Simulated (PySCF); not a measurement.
Species: Ga(OCMe2)F3 (`CC(C)=[O]->[Ga]([F])([F])[F]`). The columns A, B, C and D hold Mulliken, IAO, Hirshfeld and ESP-fitted charges (e) of one PBE0/pcSseg-1 (pcSseg-2 on Ga) density (PySCF), in a shuffled order. Coordinates in Å (PBE0-D3(BJ)/def2-SVP); the density's dipole moment is (1.73, 3.33, 6.68) D.

| atom | x | y | z | A | B | C | D |
| --- | --- | --- | --- | --- | --- | --- | --- |
| Ga1 | -0.562 | -1.045 | -2.027 | +1.389 | +0.623 | +1.119 | +1.201 |
| O2 | -0.498 | -0.972 | -0.031 | -0.370 | -0.137 | -0.453 | -0.510 |
| C3 | -0.010 | -0.034 | 0.610 | +0.454 | +0.236 | +0.178 | +0.818 |
| C4 | -0.027 | -0.100 | 2.094 | -0.451 | -0.100 | -0.250 | -0.577 |
| C5 | 0.585 | 1.141 | -0.076 | -0.478 | -0.110 | -0.317 | -0.705 |
| H6 | 1.001 | 0.006 | 2.476 | +0.180 | +0.074 | +0.166 | +0.180 |
| H7 | -0.593 | 0.762 | 2.484 | +0.182 | +0.075 | +0.168 | +0.181 |
| H8 | -0.473 | -1.039 | 2.440 | +0.180 | +0.067 | +0.167 | +0.185 |
| H9 | -0.184 | 1.571 | -0.742 | +0.210 | +0.067 | +0.211 | +0.231 |
| H10 | 1.378 | 0.772 | -0.750 | +0.210 | +0.068 | +0.211 | +0.231 |
| H11 | 0.974 | 1.894 | 0.618 | +0.161 | +0.062 | +0.145 | +0.192 |
| F12 | 1.164 | -0.894 | -2.350 | -0.564 | -0.310 | -0.457 | -0.488 |
| F13 | -1.440 | 0.456 | -2.310 | -0.563 | -0.308 | -0.457 | -0.487 |
| F14 | -1.335 | -2.562 | -2.391 | -0.540 | -0.308 | -0.432 | -0.452 |

Which column most likely holds the ESP-fitted charges?

D. Σ q r misses the density's dipole by 0.03 D (D), 0.83 D (B), 1.11 D (A), 1.60 D (C). Charges fitted to the outside potential are the only set here that is tied to the molecule's multipoles.

And the Hirshfeld charges?

B. The mean sizes are 0.182 e (B), 0.338 e (C), 0.424 e (A), 0.460 e (D), and Hirshfeld charges are commonly the smallest of these schemes.

As computed, A = IAO, B = Hirshfeld, C = Mulliken, D = ESP-fitted. Hydrogens on carbon: IAO +0.16 to +0.21, Hirshfeld +0.06 to +0.08, Mulliken +0.15 to +0.21, ESP-fitted +0.18 to +0.23 e.

The Hirshfeld scheme weights the molecular density at each point by an atom's share of the summed free-atom densities. The Mulliken scheme counts on each atom the diagonal of the density matrix times the overlap matrix over that atom's basis functions.

Geometry: PBE0-D3(BJ)/def2-SVP, one conformer, isolated molecule. The calculation is non-relativistic, for gallium too.

Run time: the PBE0/pcSseg-1 Ga:pcSseg-2 NMR shielding run behind this (14 atoms in its input) took 42 s on one thread of Arm Neoverse V1, with a peak memory of 1.1 GiB. The host was shared with other jobs.
